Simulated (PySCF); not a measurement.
Computed with PBE-D3(BJ)/def2-TZVP (PySCF).

```python
import json, numpy as np
from pyscf import gto, dft
from fastk import lowrank_exchange
atoms = """
F     -0.277156    -0.898445    -2.372586
Si    -0.164965    -0.792655    -0.746187
Si    -1.851862     0.630486     0.068018
Si     1.978141    -0.024633    -0.153467
H     -0.370378    -2.174076    -0.197906
H     -3.214954     0.137903    -0.303337
H     -1.736077     0.665665     1.560764
H     -1.669976     2.017465    -0.461453
H      2.208370     1.354135    -0.685575
H      2.048819     0.018205     1.341914
H      3.050032    -0.934055    -0.665883
"""
def scf(charge, spin, dm0=None):
    mol = gto.M(atom=atoms, basis='def2-tzvp', ecp={}, charge=charge, spin=spin, verbose=4, max_memory=5040)
    mf = dft.KS(mol, xc='pbe').density_fit(auxbasis="def2-universal-jkfit")
    mf.disp = 'd3bj'
    mf.grids.level = 3
    mf.conv_tol = 1e-8
    mf.max_cycle = 60
    mf.kernel(dm0)
    if not mf.converged:
        mf = mf.newton().run(mf.mo_coeff, mf.mo_occ).undo_soscf()
    return mf
mf = scf(0, 0)
lowrank_exchange(mf)  # same exchange matrices as the stock routine, built faster for response steps
e, occ = np.ravel(mf.mo_energy), np.ravel(mf.mo_occ)
ev = 27.211386245988
occupied, empty = np.sort(e[occ > 0]) * ev, np.sort(e[occ == 0]) * ev
print("highest occupied levels (eV):", np.round(occupied[-6:], 3))
print("lowest empty levels (eV):", np.round(empty[:6], 3))
res = dict(converged=bool(mf.converged), energy=mf.e_tot, dispersion=float(mf.get_dispersion()) if mf.do_disp() else 0.0, nlc=bool(mf.do_nlc()), nao=mf.mol.nao, cycles=mf.cycles,
           occupied=occupied[-8:].tolist(), empty=empty[:8].tolist(), dipole=mf.dip_moment().tolist(), s2=float(mf.spin_square()[0]),
           mulliken=mf.mulliken_pop(verbose=3)[1].tolist(), meta_lowdin=mf.mulliken_meta(verbose=3)[1].tolist())
mf.grids = dft.gen_grid.Grids(mf.mol).set(level=1).build()  # coarser grid for the response steps
for singlet, n in ((True, 6), (False, 3)):
    td = mf.TDA(); td.singlet = singlet; td.nstates = n; td.conv_tol = 1e-4; td.kernel(); td.analyze(verbose=3)
    res["singlets" if singlet else "triplets"] = dict(e=(td.e * ev).tolist(), converged=np.ravel(td.converged).tolist(), f=td.oscillator_strength().tolist() if singlet else None)
dm = mf.make_rdm1()
res["vertical"] = []
for charge, spin in [(1, 1)]:
    ion = scf(charge, spin, np.array([dm / 2, dm / 2]) if dm.ndim == 2 else dm.sum(0))
    res["vertical"].append(dict(charge=charge, spin=spin, energy=ion.e_tot, converged=bool(ion.converged), s2=float(ion.spin_square()[0]), homo=float(np.ravel(ion.mo_energy)[np.ravel(ion.mo_occ) > 0].max() * ev)))
json.dump(res, open("result.json", "w"))
```

Output (fastk is a local helper that only speeds up exchange builds; the second block of atomic charges is the meta-Löwdin one):

```
nuclear repulsion = 271.649909014375
number of shells = 78
number of NR pGTOs = 291
number of NR cGTOs = 184
basis = def2-tzvp
ecp = {}

******** <class 'pyscf.df.df_jk.DFRKS'> ********
method = DFRKS
initial guess = minao
damping factor = 0
level_shift factor = 0
DIIS = <class 'pyscf.scf.diis.CDIIS'>
diis_start_cycle = 1
diis_space = 8
diis_damp = 0
SCF conv_tol = 1e-08
SCF conv_tol_grad = None
SCF max_cycles = 60
direct_scf = False
XC library pyscf.dft.libxc version 7.1.2
    S. Lehtola, C. Steigemann, M. J. T. Oliveira, and M. A. L. Marques,  SoftwareX 7, 1–5 (2018)
XC functionals = pbe
    J. P. Perdew, K. Burke, and M. Ernzerhof,  Phys. Rev. Lett. 77, 3865 (1996)
    J. P. Perdew, K. Burke, and M. Ernzerhof,  Phys. Rev. Lett. 78, 1396 (1997)
    J. P. Perdew, K. Burke, and M. Ernzerhof,  Phys. Rev. Lett. 77, 3865 (1996)
    J. P. Perdew, K. Burke, and M. Ernzerhof,  Phys. Rev. Lett. 78, 1396 (1997)
radial grids:
    Treutler-Ahlrichs [JCP 102, 346 (1995); DOI:10.1063/1.469408] (M4) radial grids

becke partition: Becke, JCP 88, 2547 (1988); DOI:10.1063/1.454033
grids dens level: 3
symmetrized grids: False
small_rho_cutoff = 0
Initial guess from minao.
tot grids = 140464
Calc dispersion correction with DFTD3.
Parameters: xc=pbe, version=d3bj, atm=False
init E= -971.902398834237
  HOMO = -0.281117526016872  LUMO = -0.0955313999545239  gap/eV = 5.05006
cycle= 1 E= -972.03881422402  delta_E= -0.136  |g|= 0.595  |ddm|= 2.42
  HOMO = -0.200001603462359  LUMO = -0.0627062428683382  gap/eV = 3.73600
cycle= 2 E= -971.750673287076  delta_E= 0.288  |g|= 1.47  |ddm|= 1.19
  HOMO = -0.245304523201572  LUMO = -0.0649021149741238  gap/eV = 4.90900
cycle= 3 E= -972.092999042643  delta_E= -0.342  |g|= 0.0851  |ddm|= 0.931
  HOMO = -0.250239115577337  LUMO = -0.0682103013271501  gap/eV = 4.95326
cycle= 4 E= -972.094449133366  delta_E= -0.00145  |g|= 0.0356  |ddm|= 0.101
  HOMO = -0.25240329539648  LUMO = -0.0701716767118038  gap/eV = 4.95877
cycle= 5 E= -972.094818758072  delta_E= -0.00037  |g|= 0.0111  |ddm|= 0.0435
  HOMO = -0.251211388866542  LUMO = -0.0690706360726179  gap/eV = 4.95630
cycle= 6 E= -972.094853813765  delta_E= -3.51e-05  |g|= 0.0018  |ddm|= 0.0115
  HOMO = -0.251415672890022  LUMO = -0.069262043556513  gap/eV = 4.95665
cycle= 7 E= -972.094854502398  delta_E= -6.89e-07  |g|= 0.000748  |ddm|= 0.00197
  HOMO = -0.25135586137697  LUMO = -0.0692094894259584  gap/eV = 4.95646
cycle= 8 E= -972.094854671022  delta_E= -1.69e-07  |g|= 6.38e-05  |ddm|= 0.000637
  HOMO = -0.251358799233788  LUMO = -0.0692132325281106  gap/eV = 4.95643
cycle= 9 E= -972.094854672549  delta_E= -1.53e-09  |g|= 2.57e-05  |ddm|= 9.05e-05
  HOMO = -0.251362027640579  LUMO = -0.0692146283548848  gap/eV = 4.95648
Extra cycle  E= -972.094854672491  delta_E= 5.8e-11  |g|= 3.1e-05  |ddm|= 5.17e-05
converged SCF energy = -972.094854672491
highest occupied levels (eV): [-8.862 -8.758 -8.646 -8.611 -7.582 -6.84 ]
lowest empty levels (eV): [-1.883 -1.14  -0.547 -0.496  0.216  0.409]
Calc dispersion correction with DFTD3.
Parameters: xc=pbe, version=d3bj, atm=False
Dipole moment(X, Y, Z, Debye):  0.09541,  0.17479,  1.11344
 ** Mulliken atomic charges  **
charge of    0F =     -0.29106
charge of    1Si =      0.39454
charge of    2Si =     -0.01651
charge of    3Si =     -0.01655
charge of    4H =     -0.03651
charge of    5H =     -0.00381
charge of    6H =     -0.00874
charge of    7H =     -0.00446
charge of    8H =     -0.00441
charge of    9H =     -0.00870
charge of   10H =     -0.00379
 ** Mulliken atomic charges  **
charge of    0F =     -0.48285
charge of    1Si =      0.58830
charge of    2Si =      0.14484
charge of    3Si =      0.14487
charge of    4H =     -0.07980
charge of    5H =     -0.04981
charge of    6H =     -0.05418
charge of    7H =     -0.05371
charge of    8H =     -0.05367
charge of    9H =     -0.05416
charge of   10H =     -0.04982
tot grids = 41840

******** <class 'pyscf.tdscf.rks.TDA'> for <class 'pyscf.df.df_jk.DFRKS'> ********
nstates = 6 singlet
deg_eia_thresh = 1.000e-03
wfnsym = None
conv_tol = 0.0001
eigh lindep = 1e-12
eigh level_shift = 0
eigh max_cycle = 100

Excitation energies (eV)
[5.27136385 5.89685758 6.198024   6.47758414 6.5954907  6.83905937]

** Singlet excitation energies and oscillator strengths **
Excited State   1:      5.27136 eV    235.20 nm  f=0.0175
Excited State   2:      5.89686 eV    210.25 nm  f=0.0053
Excited State   3:      6.19802 eV    200.04 nm  f=0.1272
Excited State   4:      6.47758 eV    191.40 nm  f=0.0099
Excited State   5:      6.59549 eV    187.98 nm  f=0.1208
Excited State   6:      6.83906 eV    181.29 nm  f=0.0078

******** <class 'pyscf.tdscf.rks.TDA'> for <class 'pyscf.df.df_jk.DFRKS'> ********
nstates = 3 triplet
deg_eia_thresh = 1.000e-03
wfnsym = None
conv_tol = 0.0001
eigh lindep = 1e-12
eigh level_shift = 0
eigh max_cycle = 100

Excitation energies (eV)
[4.57771631 5.30007698 5.37731984]

** Triplet excitation energies and oscillator strengths **
Excited State   1:      4.57772 eV    270.84 nm  f=0.0000
Excited State   2:      5.30008 eV    233.93 nm  f=0.0000
Excited State   3:      5.37732 eV    230.57 nm  f=0.0000

nuclear repulsion = 271.649909014375
number of shells = 78
number of NR pGTOs = 291
number of NR cGTOs = 184
basis = def2-tzvp
ecp = {}

******** <class 'pyscf.df.df_jk.DFUKS'> ********
method = DFUKS
initial guess = minao
damping factor = 0
level_shift factor = 0
DIIS = <class 'pyscf.scf.diis.CDIIS'>
diis_start_cycle = 1
diis_space = 8
diis_damp = 0
SCF conv_tol = 1e-08
SCF conv_tol_grad = None
SCF max_cycles = 60
direct_scf = False
number electrons alpha = 29  beta = 28
XC library pyscf.dft.libxc version 7.1.2
    S. Lehtola, C. Steigemann, M. J. T. Oliveira, and M. A. L. Marques,  SoftwareX 7, 1–5 (2018)
XC functionals = pbe
    J. P. Perdew, K. Burke, and M. Ernzerhof,  Phys. Rev. Lett. 77, 3865 (1996)
    J. P. Perdew, K. Burke, and M. Ernzerhof,  Phys. Rev. Lett. 78, 1396 (1997)
    J. P. Perdew, K. Burke, and M. Ernzerhof,  Phys. Rev. Lett. 77, 3865 (1996)
    J. P. Perdew, K. Burke, and M. Ernzerhof,  Phys. Rev. Lett. 78, 1396 (1997)
radial grids:
    Treutler-Ahlrichs [JCP 102, 346 (1995); DOI:10.1063/1.469408] (M4) radial grids

becke partition: Becke, JCP 88, 2547 (1988); DOI:10.1063/1.454033
grids dens level: 3
symmetrized grids: False
small_rho_cutoff = 0
tot grids = 140464
Calc dispersion correction with DFTD3.
Parameters: xc=pbe, version=d3bj, atm=False
init E= -972.094854672491
  alpha nocc = 29  HOMO = -0.251359128426688  LUMO = -0.0692133435584242
  beta  nocc = 28  HOMO = -0.278618708124322  LUMO = -0.251359128426688

WARN: HOMO -0.251359128426688 >= LUMO -0.251359128426688

cycle= 1 E= -971.714714243425  delta_E= 0.38  |g|= 0.183  |ddm|= 0.494
  alpha nocc = 29  HOMO = -0.516689244434626  LUMO = -0.315098984592516
  beta  nocc = 28  HOMO = -0.511433139800022  LUMO = -0.50600189795515
  HOMO = -0.5114331398  LUMO = -0.506001897955  gap/eV = 0.14779
cycle= 2 E= -971.688007465386  delta_E= 0.0267  |g|= 0.272  |ddm|= 0.566
  alpha nocc = 29  HOMO = -0.483176959499332  LUMO = -0.267064763610095
  beta  nocc = 28  HOMO = -0.477726574997117  LUMO = -0.457013903831109
  HOMO = -0.477726574997  LUMO = -0.457013903831  gap/eV = 0.56362
cycle= 3 E= -971.742920157871  delta_E= -0.0549  |g|= 0.0393  |ddm|= 0.307
  alpha nocc = 29  HOMO = -0.478384996916284  LUMO = -0.264775704046829
  beta  nocc = 28  HOMO = -0.47577998897312  LUMO = -0.450565933495611
  HOMO = -0.475779988973  LUMO = -0.450565933496  gap/eV = 0.68611
cycle= 4 E= -971.744108296214  delta_E= -0.00119  |g|= 0.0242  |ddm|= 0.0609
  alpha nocc = 29  HOMO = -0.478432388592326  LUMO = -0.264141716484407
  beta  nocc = 28  HOMO = -0.474641838151683  LUMO = -0.449922090403475
  HOMO = -0.474641838152  LUMO = -0.449922090403  gap/eV = 0.67266
cycle= 5 E= -971.744311898569  delta_E= -0.000204  |g|= 0.0147  |ddm|= 0.0203
  alpha nocc = 29  HOMO = -0.478244738295103  LUMO = -0.263443509007472
  beta  nocc = 28  HOMO = -0.473876353519053  LUMO = -0.449134949171661
  HOMO = -0.473876353519  LUMO = -0.449134949172  gap/eV = 0.67325
cycle= 6 E= -971.744387331039  delta_E= -7.54e-05  |g|= 0.00339  |ddm|= 0.0095
  alpha nocc = 29  HOMO = -0.478519684236791  LUMO = -0.263654675292382
  beta  nocc = 28  HOMO = -0.474097651648708  LUMO = -0.449077857187687
  HOMO = -0.474097651649  LUMO = -0.449077857188  gap/eV = 0.68082
cycle= 7 E= -971.744393154078  delta_E= -5.82e-06  |g|= 0.000924  |ddm|= 0.00302
  alpha nocc = 29  HOMO = -0.478612589257638  LUMO = -0.263724610857136
  beta  nocc = 28  HOMO = -0.474198169236001  LUMO = -0.449080989239816
  HOMO = -0.474198169236  LUMO = -0.44908098924  gap/eV = 0.68347
cycle= 8 E= -971.744393758901  delta_E= -6.05e-07  |g|= 0.000334  |ddm|= 0.00114
  alpha nocc = 29  HOMO = -0.478632914712903  LUMO = -0.263738182171253
  beta  nocc = 28  HOMO = -0.474201531209473  LUMO = -0.449074922736026
  HOMO = -0.474201531209  LUMO = -0.449074922736  gap/eV = 0.68373
cycle= 9 E= -971.744393859364  delta_E= -1e-07  |g|= 9.23e-05  |ddm|= 0.000435
  alpha nocc = 29  HOMO = -0.478634511454837  LUMO = -0.263738735461512
  beta  nocc = 28  HOMO = -0.474199188281984  LUMO = -0.449072768492899
  HOMO = -0.474199188282  LUMO = -0.449072768493  gap/eV = 0.68372
cycle= 10 E= -971.744393860826  delta_E= -1.46e-09  |g|= 7.34e-05  |ddm|= 0.000205
  alpha nocc = 29  HOMO = -0.478634004066022  LUMO = -0.263739261394667
  beta  nocc = 28  HOMO = -0.47420003014586  LUMO = -0.449072625788134
  HOMO = -0.474200030146  LUMO = -0.449072625788  gap/eV = 0.68375
Extra cycle  E= -971.744393828334  delta_E= 3.25e-08  |g|= 0.000202  |ddm|= 0.000415
converged SCF energy = -971.744393828334  <S^2> = 0.75338712  2S+1 = 2.0033843
```

Cost: around 4 core-minutes (rough).
